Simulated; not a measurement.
One change: `C[SiH](O)[SeH]` becomes `C[SiH](C)[SeH]`.

PBE0-D4/def2-TZVP geometries, multiplicity 1. Each molecule was computed in one conformer, which needn't be the lowest.

Scalar relativity is left out up to krypton. Spin–orbit coupling is left out; it splits and shifts lone-pair levels of the heavy atoms by tenths of an eV.

| property | `C[SiH](O)[SeH]` |
| --- | --- |
| LUMO energy (PBE0/def2-TZVPP) / eV | 0.24 |
| size of the dipole moment (ωB97M-V/def2-TZVPP) / D | 0.63 |
| HOMO–LUMO gap (ωB97M-V/def2-TZVPP) / eV | 11.25 |
| HOMO–LUMO gap (B3LYP/def2-TZVPP) / eV | 6.77 |
| HOMO energy (PBE0/def2-TZVPP) / eV | -7.07 |
| HOMO energy (B3LYP/def2-TZVPP) / eV | -6.82 |

Problem. Give the same properties after the change, and the shifts. (Best estimate.)

Solution. The program gave:
```tsv
property	`C[SiH](C)[SeH]`	shift
LUMO energy (PBE0/def2-TZVPP) / eV	0.20	-0.04
size of the dipole moment (ωB97M-V/def2-TZVPP) / D	1.67	1.04
HOMO–LUMO gap (ωB97M-V/def2-TZVPP) / eV	10.86	-0.39
HOMO–LUMO gap (B3LYP/def2-TZVPP) / eV	6.47	-0.30
HOMO energy (PBE0/def2-TZVPP) / eV	-6.77	0.30
HOMO energy (B3LYP/def2-TZVPP) / eV	-6.54	0.28
```

The zero-point energy changes by 58.3 kJ/mol with +6 modes. Dipoles are sizes alone; their direction can turn.

Positive LUMOs are unbound, so they and the gaps depend on the basis.

B3LYP here is the variant with VWN-RPA as its local correlation; programs differ in this.

Wall-clock times of runs on species here (10 to 12 atoms): PBE0-D4/def2-TZVPP single point (2 runs), 1.6 to 3.4 s each; B97M-V/def2-TZVPP single point (2 runs), 3.8 to 9.5 s each; PBE0-D4/def2-TZVP relaxation (2 runs), 14 to 20 s each; PBE0-D4/def2-TZVP vibrational analysis (2 runs), 77 s to 3 min each. They ran on 4 threads of Arm Neoverse V2 or Intel Xeon 6975P-C. The hosts were shared, so the times are rough. The program was a development build.
